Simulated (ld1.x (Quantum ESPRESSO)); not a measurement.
**Transferability test, TM potential for Pm (Z = 61)**

```json
{
  "Element": "promethium (Pm)",
  "Generator": "ld1.x (Quantum ESPRESSO) 7.5",
  "Type": "norm-conserving Troullier–Martins (Kleinman–Bylander form)",
  "Functional": "PBE",
  "Relativity": "scalar-relativistic",
  "Frozen core": "[Kr] 4d10",
  "Valence charge": "15",
  "Reference configuration": "4f4.5 5s2 5p6 5d0.5 6s2 6p0",
  "Partial waves": "5p (bound): rc 1.80 bohr; 5d (bound): rc 3.05 bohr; 4f (bound): rc 1.45 bohr; 5s (bound): rc 1.90 bohr",
  "Local potential": "the s channel",
  "Core correction": "Bessel-smoothed model core, default radius (core density twice the valence density)"
}
```

Occupied shells without a wave of their own: 6s. They enter only through the test configuration that unscreens the potential, and ld1.x also counts them in the model core charge.

Energies are relative to the spin-unpolarised reference configuration 4f4.5 5s2 5p6 5d0.5 6s2 6p0; without spin polarisation the order of configurations can differ from experiment. Not all tests gave a result: 1 of 7 tests not solved or not reliable. Left out of the table: 4f5 5s2 5p6 5d0 6s0 6p2 (solver errors, printed error -4.4 eV).

ld1.x takes every shell without a wave as core, so the model core holds the 6s electrons as well and exchange and correlation see them twice. This cancels in the reference configuration, but the file is broken for other ones, and its errors say nothing about a proper core correction.

| valence configuration | charge | ΔE all-electron (eV) | error AE − PS (meV) |
| --- | --- | --- | --- |
| 4f5 5s2 5p6 5d0 6s2 6p0 | 0 | -0.678 | -33 |
| 4f5 5s2 5p6 5d0 6s1 6p0 | +1 | 5.195 | -480 |
| 4f5 5s2 5p6 5d0 6s0 6p0 | +2 | 16.136 | -1409 |
| 4f4 5s2 5p6 5d0 6s2 6p0 | +1 | 8.049 | +48 |
| 4f5 5s2 5p6 5d0 6s1.5 6p0 | +0.5 | 1.662 | -200 |
| 4f3 5s2 5p6 5d0 6s0 6p0 | +4 | 80.433 | -2957 |

Levels in the configuration 4f5 5s2 5p6 5d0 6s1.5 6p0:

| level | all-electron (eV) | pseudo (eV) |
| --- | --- | --- |
| 4f | -5.008 | -5.177 |
| 5s | -44.760 | -44.931 |
| 5p | -25.556 | -25.787 |
| 6s | -5.850 | -6.288 |

These tests converged, but a pseudo level misses the all-electron one widely, so the file describes the atom poorly there or has found another state: 4f5 5s2 5p6 5d0 6s1 6p0: empty 6p by 3.2 eV; 4f5 5s2 5p6 5d0 6s0 6p0: empty 6p by 6.8 eV; 4f5 5s2 5p6 5d0 6s1.5 6p0: empty 6p by 2.2 eV.

Timing: the calculation behind this needed 2.5 s (wall time) on one thread (processor not recorded).
